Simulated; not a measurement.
Consider the isomerisation: `C[SiH]1[CH2][AlH]1` → `C[CH]1[AlH][SiH2]1`.

Computed with an electronic-structure code on PBE0-D4/def2-TZVP structures; ΔE is electronic, products minus reactants. CCSD(T)/CBS is the MP2 limit (def2-TZVPP, def2-QZVPP) plus CCSD(T) − MP2 in def2-TZVPP, frozen cores. DFT in def2-TZVPP.

| species | RPA@PBE/def2-TZVPP energy (Eh) |
| --- | --- |
| `C[SiH]1[CH2][AlH]1` | -611.59108 |
| `C[CH]1[AlH][SiH2]1` | -611.57353 |

**Question.** Work out ΔE.

**Answer.** ΔE = (-611.57353) − (-611.59108) = 0.01755 Eh = +46.1 kJ/mol. CCSD(T)/CBS gives +51.6 kJ/mol.

Largest T1 diagnostic among the species: 0.012.

Leaving LDA and LC-ωPBE aside and taking each functional with its dispersion term where it has one, the values, not all of them listed here, spread over 6.4 kJ/mol, from revPBE-D4 to r2SCANh-D4. At CCSD(T), def2-SVP lies −17.4 kJ/mol from the extrapolated value and def2-TZVPP −1.2 kJ/mol.

Wall times of runs on species here: CCSD(T)/def2-TZVPP single point (2 runs), 4.6 to 8.5 min each. They ran on 2 threads of AMD EPYC 9B14 or Arm Neoverse V1. Shared hosts; development build.
